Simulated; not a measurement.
Basis-set extrapolation for CH8Al2SSi, SMILES `C[SiH2][AlH][S][AlH2]` (PBE0-D4/def2-TZVP geometry, frozen core). Multiplicity 1, RHF reference.

```json
{"": "HF", "def2-TZVPP": "-1212.958516", "def2-QZVPP": "-1212.994262"}
{"": "MP2 correlation", "def2-TZVPP": "-0.636484", "def2-QZVPP": "-0.685022"}
{"": "CCSD(T) correlation", "def2-TZVPP": "-0.739776", "def2-QZVPP": "not run"}
```

Energies in hartree. Use E(X) = E(∞) + A·exp(−7.88·√X) for Hartree–Fock and E(X) = E(∞) + B·X^(−2.97) for correlation, with X = 3 and 4, and add CCSD(T) minus MP2 of the smaller set to the MP2 limit.

Task: What is the CCSD(T) energy at the basis-set limit?

Result: HF limit: -1212.994262 + (-0.035746) × 0.13774 = -1212.99919. MP2 limit: -0.685022 + (-0.048538) × 0.74074 = -0.72098. Higher-order term: -0.739776 − (-0.636484) = -0.10329. Total: -1213.82346 hartree, 3.41 eV below CCSD(T)/def2-TZVPP.

Wall-clock times of runs on this molecule (13 atoms): PBE0-D4/def2-TZVPP single point, 6 s; CCSD(T)/def2-TZVPP single point, 13 min. They ran on 4 threads of Arm Neoverse V1. The hosts were shared, and the program was a development build.
